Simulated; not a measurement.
[CoH(CN)5]3- (C5HCoN5³⁻), relaxed as a quintet with UKS PBE-D4/def2-SVP, starting from the PBE-D4/def2-SVP geometry of the charge -3 singlet. Force threshold 0.03 eV/Å.

A multiply charged anion in the gas phase is held together partly by the finite basis. The highest occupied level of the charge -3 quintet lies above zero (up to 7.32 eV). The electron is either unbound and held by the finite basis, or the level is raised by self-interaction error. At PBE-D4/def2-SVP a singlet of charge -3 lies 4.16 eV below the quintet, each at its own geometry.

Start:

```xyz
12

Co   -0.132    0.053   -0.014
H    -1.521    0.614   -0.163
C     1.679   -0.678    0.180
N     2.776   -1.121    0.298
C    -0.213    0.767    1.753
N    -0.300    1.226    2.847
C    -0.356   -0.537   -1.815
N    -0.532   -0.889   -2.937
C     0.445    1.754   -0.659
N     0.767    2.825   -1.064
C    -1.014   -1.524    0.598
N    -1.598   -2.489    0.974
```

(1) Estimate the energy that the relaxation releases and the steps that it takes.

(2) Does the start keep its bonding and symmetry?

(3) Predict the relaxed structure.

Answers

(1) 2.34 eV, in 12 steps; 43 s on 6 threads of Intel Xeon on a shared host. No frequencies were taken in this run, so the end may be a saddle point.

(2) By distances, no bond broke or formed. The bond that changes most is Co1–C7, from 1.91 to 2.26 Å (atoms count from 1). Point group C4v at the start, Cs at the end, both within 0.05 Å.

(3) 
```xyz
12

Co   -0.1100    0.0798    0.0806
H    -1.7819    0.5826   -0.5485
C     1.9099   -0.8090    0.1069
N     3.0028   -1.2650    0.1862
C    -0.0802    0.8499    2.1229
N    -0.0970    1.2812    3.2283
C    -0.2072   -0.6903   -2.0402
N    -0.3042   -1.0762   -3.1593
C     0.3576    2.0611   -0.6998
N     0.5682    3.1622   -1.0914
C    -1.2893   -1.6389    0.7194
N    -1.9689   -2.5374    1.0949
```
Bond lengths: 5 × C–N 1.19 Å; 5 × C–Co 2.18 to 2.26 Å; 1 × Co–H 1.86 Å.
